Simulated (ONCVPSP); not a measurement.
Plane-wave convergence, ONCV potential for Te

ONCVPSP 4.0.1 input, shortened (lines: element, Z, core and valence counts, functional; n l f; lmax; l rc ep ncon nbas qcut; lloc lpopt rc5 dvloc0; l nproj debl; icmod fcfact rcfact), PBE, fully relativistic:

```
  Te 52.00    6    5        4      upf
    1    0    2.00
    2    0    2.00
    2    1    6.00
    3    0    2.00
    3    1    6.00
    3    2   10.00
    4    0    2.00
    4    1    6.00
    4    2   10.00
    5    0    2.00
    5    1    3.00
    2
    0    1.05    0.00    4    7   10.90
    1    1.15    0.00    4    8   12.00
    2    1.40    0.00    4    9   13.40
    4    4    0.70    0.00
    0    2    3.20
    1    2    1.80
    2    2    3.40
    3    5.25    1.35
```

Open shells are filled in proportion to 2j + 1.

Q: For each optimised wave give the share of its norm inside rc, the residual kinetic energy above qcut (Ha) and the cutoffs (Ha) for errors of 10, 1, 0.1 and 0.01 mHa per electron.

A:

```json
{"wave": "4s", "norm inside rc": "0.870", "residual KE": "5.5e-05", "10 mHa": "41.4", "1 mHa": "49.9", "0.1 mHa": "57.5", "0.01 mHa": "109.3"}
{"wave": "5s", "norm inside rc": "0.060", "residual KE": "4.3e-05", "10 mHa": "37.4", "1 mHa": "48.0", "0.1 mHa": "56.5", "0.01 mHa": "82.9"}
{"wave": "4p j=3/2", "norm inside rc": "0.867", "residual KE": "2.5e-06", "10 mHa": "36.7", "1 mHa": "50.9", "0.1 mHa": "60.2", "0.01 mHa": "67.0"}
{"wave": "5p j=3/2", "norm inside rc": "0.044", "residual KE": "1.7e-06", "10 mHa": "17.5", "1 mHa": "43.8", "0.1 mHa": "56.7", "0.01 mHa": "65.7"}
{"wave": "4p j=1/2", "norm inside rc": "0.890", "residual KE": "2.3e-06", "10 mHa": "29.6", "1 mHa": "49.7", "0.1 mHa": "59.5", "0.01 mHa": "66.5"}
{"wave": "5p j=1/2", "norm inside rc": "0.046", "residual KE": "2.0e-06", "10 mHa": "18.7", "1 mHa": "42.7", "0.1 mHa": "56.7", "0.01 mHa": "66.0"}
{"wave": "4d j=5/2", "norm inside rc": "0.867", "residual KE": "4.5e-09", "10 mHa": "41.5", "1 mHa": "52.2", "0.1 mHa": "61.6", "0.01 mHa": "69.5"}
{"wave": "d projector 2 j=5/2", "norm inside rc": "0.057", "residual KE": "1.3e-09", "10 mHa": "34.3", "1 mHa": "46.3", "0.1 mHa": "57.2", "0.01 mHa": "66.4"}
{"wave": "4d j=3/2", "norm inside rc": "0.874", "residual KE": "4.6e-09", "10 mHa": "42.0", "1 mHa": "52.8", "0.1 mHa": "62.1", "0.01 mHa": "69.9"}
{"wave": "d projector 2 j=3/2", "norm inside rc": "0.058", "residual KE": "1.4e-09", "10 mHa": "34.9", "1 mHa": "47.0", "0.1 mHa": "57.8", "0.01 mHa": "67.0"}
```

The occupied waves need 53 Ha and 62 Ha for 1 and 0.1 mHa.

Cost: the ONCVPSP run behind this needed 8.2 s of wall time on one thread (processor not recorded). The command was `oncvpspr.x < Te.dat > Te.out`.
